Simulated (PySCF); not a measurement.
Isomers of C8H13N, one GFN2-xTB conformer each. Single-point energies are computed at PBE0/pcSseg-1 (PySCF, gas phase, no added dispersion term), electronic only.

Task: Rank them by PBE0/pcSseg-1 energy, lowest first (kJ/mol).
A. `[H]/[N:8]=[C:7]1\[CH2:6][CH2:5][CH2:4][C@H:3]([CH:2]=[CH2:1])[CH2:9]1` with C1–C2–C3–C4 119°, C2–C3–C4–C5 180°, C3–C4–C5–C6 -59°, C4–C5–C6–C7 55°, C5–C6–C7–N8 125°
B. `[CH3:1][C@@H:2]1[CH2:3][CH2:4][CH2:5][C@@H:6]1[CH2:7][C:8]#[N:9]` with C5–C6–C7–C8 67°, C1–C2–C3–C4 -83°, C2–C3–C4–C5 -22°, C3–C4–C5–C6 -4°, C4–C5–C6–C7 154°
C. `[CH2:1]1[CH2:2][C:3](=[N:4][CH:5]2[CH2:6][CH2:7][CH2:8]2)[CH2:9]1` with C3–N4–C5–C6 -172°, C9–C1–C2–C3 1°, C1–C2–C3–N4 179°, N4–C5–C6–C7 -128°, C5–C6–C7–C8 10°
D. `[CH:1]#[C:2][CH2:3]/[C:4](=[N:5]\[CH3:6])[CH:7]([CH3:8])[CH3:9]` with C2–C3–C4–N5 -76°, C3–C4–C7–C8 66°
E. `[CH2:1]=[N:2][C@@H:3]1[CH2:4][CH2:5][C@@H:6]2[CH2:7][C@@H:8]2[CH2:9]1` with C1–N2–C3–C4 -120°, N2–C3–C4–C5 174°, C3–C4–C5–C6 51°, C4–C5–C6–C7 53°, C5–C6–C7–C8 -109°
F. `[H]/[N:2]=[CH:3]\[C@@H:4]1[CH2:5][CH2:6][C@@H:7]2[CH2:8][C@@H:9]2[CH2:10]1` with N2–C3–C4–C5 -121°, C3–C4–C5–C6 171°, C4–C5–C6–C7 50°, C5–C6–C7–C8 54°, C6–C7–C8–C9 -110°
G. `[H]/[N:9]=[C:8]1\[C@@H:4]([CH2:3][CH2:2][CH3:1])[CH2:5][CH:6]=[CH:7]1` with C1–C2–C3–C4 179°, C2–C3–C4–C5 72°

Result: B (0.0), G (38.1), A (49.5), F (85.6), E (103.7), C (162.8), D (231.6).

As drawn, the lowest has a C≡N group, which the highest lacks; the highest has a C≡C bond and a C=N bond, which the lowest lacks. GFN2-xTB itself gives, in the same order: 0.0, 38.2, 48.9, 53.9, 51.5, 59.8, 176.0. Both levels put the same isomer lowest; measured from each level's own lowest isomer, the values differ by up to 103.0 kJ/mol (C1CC(=NC2CCC2)C1: 59.8 against 162.8).

Task: Which frontier levels, dipoles and rotational constants go with these structures?

Result: 
```
                            SMILES  HOMO (eV, PBE0/pcSseg-1)  LUMO (eV)  dipole (D)       A, B, C (MHz)
            C[C@@H]1CCC[C@@H]1CC#N                     -8.99       0.77        4.27   3060, 1052, 882.8
           [H]/N=C1/C=CC[C@@H]1CCC                     -7.05      -0.77        2.91  3003, 983.8, 795.8
          [H]/N=C1\CCC[C@H](C=C)C1                     -7.04       0.14        2.45   2835, 1138, 889.8
[H]/N=C\[C@@H]1CC[C@@H]2C[C@@H]2C1                     -7.10       0.21        2.68   3548, 1091, 935.3
     C=N[C@@H]1CC[C@@H]2C[C@@H]2C1                     -7.17      -0.08        1.44   3577, 1138, 969.4
                  C1CC(=NC2CCC2)C1                     -6.69      -0.07        1.85  4931, 823.8, 772.0
                 C#CC/C(=N\C)C(C)C                     -6.67       0.01        1.37   1953, 1315, 960.7
```

Run times: 7 timed runs behind this (PBE0/pcSseg-1 NMR shielding; inputs of 22 atoms) took 41 s to 3.1 min of wall time each (median 43 s), on one thread of various Arm Neoverse and Intel Xeon processors (where recorded). Some hosts were shared, so the times are rough.
